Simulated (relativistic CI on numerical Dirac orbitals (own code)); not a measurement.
## Line list: Forbidden lines, At35+

These numbers are calculated, not measured: Dirac-Coulomb-Breit CI, KLI orbitals optimised for each configuration, a model potential for QED, unscaled Slater integrals (own radial code, finite nucleus).

CI space (outside the closed core [Ar] 3d10 4p6): 4s²4d¹⁰4f⁴, 4s²4d¹⁰4f³5s, 4s²4d¹⁰4f³5p, 4s²4d¹⁰4f²5s², 4s²4d¹⁰4f²5s5p, 4s²4d¹⁰4f³5d, 4s4d¹⁰4f⁵, 4s²4d¹⁰4f²5p², 4s²4d¹⁰4f²5s5d, 4s²4d⁹4f³5s², 4s²4d¹⁰4f³5f, 4s²4d¹⁰4f³6s, 4s²4d¹⁰4f³6p. Levels of other configurations are missing.

```csv
λ vac (nm),Lower,Upper,Type,A (s⁻¹),gf,Branching (%)
60.900,4s²4d¹⁰4f⁴ ⁵I4 [1],4s²4d¹⁰4f⁴ ³F4 [24],M1,1.94e+02,9.69e-08,6.0
65.105,4s²4d¹⁰4f⁴ ⁵I4 [1],4s²4d¹⁰4f⁴ ⁵G4 [19],M1,7.58e+02,4.34e-07,6.1
74.492,4s²4d¹⁰4f⁴ ⁵I4 [1],4s²4d¹⁰4f⁴ ⁵F4 [17],M1,5.35e+02,4.00e-07,14.7
83.867,4s²4d¹⁰4f⁴ ⁵I4 [1],4s²4d¹⁰4f⁴ ³G5 [13],M1,4.55e+02,5.28e-07,19.2
85.586,4s²4d¹⁰4f⁴ ⁵I5 [2],4s²4d¹⁰4f⁴ ⁵G5 [22],M1,1.63e+03,1.97e-06,24.7
92.504,4s²4d¹⁰4f⁴ ⁵I5 [2],4s²4d¹⁰4f⁴ ⁵G4 [19],M1,2.98e+03,3.44e-06,23.8
98.230,4s²4d¹⁰4f⁴ ⁵I4 [1],4s²4d¹⁰4f⁴ ⁵G3 [11],M1,6.77e+02,6.86e-07,13.9
107.07,4s²4d¹⁰4f⁴ ⁵I4 [1],4s²4d¹⁰4f⁴ ⁵F3 [8],M1,1.12e+03,1.35e-06,58.2
111.60,4s²4d¹⁰4f⁴ ⁵I6 [4],4s²4d¹⁰4f⁴ ⁵G5 [22],M1,1.06e+03,2.18e-06,16.1
112.68,4s²4d¹⁰4f⁴ ⁵I5 [2],4s²4d¹⁰4f⁴ ⁵F4 [17],M1,4.17e+02,7.15e-07,11.4
116.13,4s²4d¹⁰4f⁴ ³G4 [5],4s²4d¹⁰4f⁴ ⁵F5 [25],M1,1.68e+03,3.74e-06,36.6
116.27,4s²4d¹⁰4f⁴ ³G4 [5],4s²4d¹⁰4f⁴ ³F4 [24],M1,2.07e+03,3.77e-06,63.7
118.85,4s²4d¹⁰4f⁴ ³G4 [5],4s²4d¹⁰4f⁴ ⁵G5 [22],M1,3.37e+03,7.86e-06,51.1
127.88,4s²4d¹⁰4f⁴ ⁵I4 [1],4s²4d¹⁰4f⁴ ³G4 [5],M1,5.24e+03,1.16e-05,95.4
130.73,4s²4d¹⁰4f⁴ ⁵I5 [2],4s²4d¹⁰4f⁴ ³K6 [14],M1,9.39e+03,3.13e-05,90.1
132.62,4s²4d¹⁰4f⁴ ³G4 [5],4s²4d¹⁰4f⁴ ⁵G4 [19],M1,4.83e+03,1.15e-05,38.6
133.78,4s²4d¹⁰4f⁴ ⁵F1 [6],4s²4d¹⁰4f⁴ ⁵F2 [20],M1,4.66e+03,6.25e-06,49.0
135.61,4s²4d¹⁰4f⁴ ⁵I5 [2],4s²4d¹⁰4f⁴ ³G5 [13],M1,6.74e+02,2.04e-06,28.4
153.01,4s²4d¹⁰4f⁴ ⁵F3 [8],4s²4d¹⁰4f⁴ ³G3 [21],M1,2.66e+03,6.54e-06,30.1
157.25,4s²4d¹⁰4f⁴ ⁵F3 [8],4s²4d¹⁰4f⁴ ⁵F2 [20],M1,2.46e+03,4.56e-06,25.9
160.26,4s²4d¹⁰4f⁴ ⁵G3 [11],4s²4d¹⁰4f⁴ ³F4 [24],M1,5.60e+02,1.94e-06,17.3
162.94,4s²4d¹⁰4f⁴ ⁵G2 [10],4s²4d¹⁰4f⁴ ³G3 [21],M1,5.58e+03,1.55e-05,63.1
166.11,4s²4d¹⁰4f⁴ ⁵F3 [8],4s²4d¹⁰4f⁴ ⁵G4 [19],M1,1.46e+03,5.43e-06,11.7
167.74,4s²4d¹⁰4f⁴ ⁵I6 [4],4s²4d¹⁰4f⁴ ⁵I7 [16],M1,4.23e+03,2.68e-05,69.4
170.09,4s²4d¹⁰4f⁴ ³F2 [3],4s²4d¹⁰4f⁴ ⁵S2 [12],M1,1.03e+03,2.24e-06,93.6
178.42,4s²4d¹⁰4f⁴ ³G4 [5],4s²4d¹⁰4f⁴ ⁵F4 [17],M1,1.19e+03,5.13e-06,32.7
179.02,4s²4d¹⁰4f⁴ ³K7 [7],4s²4d¹⁰4f⁴ ⁵I8 [18],M1,1.51e+03,1.23e-05,34.6
181.20,4s²4d¹⁰4f⁴ ⁵G3 [11],4s²4d¹⁰4f⁴ ⁵F2 [20],M1,1.33e+03,3.28e-06,14.0
182.27,4s²4d¹⁰4f⁴ ³F2 [3],4s²4d¹⁰4f⁴ ⁵G3 [11],M1,4.12e+03,1.43e-05,84.6
193.07,4s²4d¹⁰4f⁴ ⁵G3 [11],4s²4d¹⁰4f⁴ ⁵G4 [19],M1,2.42e+03,1.21e-05,19.3
198.25,4s²4d¹⁰4f⁴ ³F2 [3],4s²4d¹⁰4f⁴ ⁵G2 [10],M1,1.66e+03,4.89e-06,97.0
202.99,4s²4d¹⁰4f⁴ ⁵I6 [4],4s²4d¹⁰4f⁴ ³K6 [14],M1,1.04e+03,8.33e-06,9.9
209.73,4s²4d¹⁰4f⁴ ³K8 [9],4s²4d¹⁰4f⁴ ⁵I8 [18],M1,2.84e+03,3.18e-05,65.2
214.87,4s²4d¹⁰4f⁴ ³K7 [7],4s²4d¹⁰4f⁴ ⁵I7 [16],M1,1.85e+03,1.92e-05,30.3
215.01,4s²4d¹⁰4f⁴ ⁵I6 [4],4s²4d¹⁰4f⁴ ³G5 [13],M1,2.55e+02,1.95e-06,10.8
215.25,4s²4d¹⁰4f⁴ ³F2 [3],4s²4d¹⁰4f⁴ ⁵F3 [8],M1,7.34e+02,3.57e-06,38.1
219.81,4s²4d¹⁰4f⁴ ⁵I4 [1],4s²4d¹⁰4f⁴ ⁵I5 [2],M1,4.38e+03,3.49e-05,100.0
222.39,4s²4d¹⁰4f⁴ ³G5 [13],4s²4d¹⁰4f⁴ ³F4 [24],M1,4.12e+02,2.75e-06,12.7
243.66,4s²4d¹⁰4f⁴ ³G4 [5],4s²4d¹⁰4f⁴ ³G5 [13],M1,9.88e+02,9.68e-06,41.6
244.82,4s²4d¹⁰4f⁴ ⁵F3 [8],4s²4d¹⁰4f⁴ ⁵F4 [17],M1,7.63e+02,6.17e-06,20.9
263.94,4s²4d¹⁰4f⁴ ³P0 [15],4s²4d¹⁰4f⁴ ⁵D1 [23],M1,1.68e+03,5.26e-06,58.2
283.31,4s²4d¹⁰4f⁴ ³F2 [3],4s²4d¹⁰4f⁴ ⁵F1 [6],M1,1.29e+03,4.66e-06,100.0
305.79,4s²4d¹⁰4f⁴ ⁵I5 [2],4s²4d¹⁰4f⁴ ³G4 [5],M1,2.54e+02,3.21e-06,4.6
308.26,4s²4d¹⁰4f⁴ ⁵G3 [11],4s²4d¹⁰4f⁴ ⁵F4 [17],M1,7.36e+02,9.43e-06,20.2
367.20,4s²4d¹⁰4f⁴ ⁵I5 [2],4s²4d¹⁰4f⁴ ⁵I6 [4],M1,9.34e+02,2.46e-05,100.0
```

Terms are leading LS components. Brackets give the number of a level in order of energy, since labels repeat. The list gives strong lines, with weight on those to low levels, among the lowest 200 of 2963 levels, so that lines to higher ones, which can be the strongest, are missing. Levels whose partners in the same complex of configurations lie outside the list can be far off, and so can their lines. Rates are taken at the computed energies, electric ones in the length gauge.

At this charge energies of transitions that change n are usually good to better than 1 %, and those within a shell (Δn = 0) to a few per cent. Terms inside the open d or f shell come out 10 to 20 % too wide with unscaled integrals.

From the table, what is the radiative lifetime of 4s²4d¹⁰4f⁴ ⁵G4?

The listed rates from this level add up to about 1.24e+04 s⁻¹, 99 % of its decay; with all channels τ = 7.99e-05 s.

LS names give the leading component of a level, which can be under half, so a name can repeat, a term be missing and a line seem to break the LS rules.

The run behind this took 1.5 s of wall time on one thread (processor not recorded).
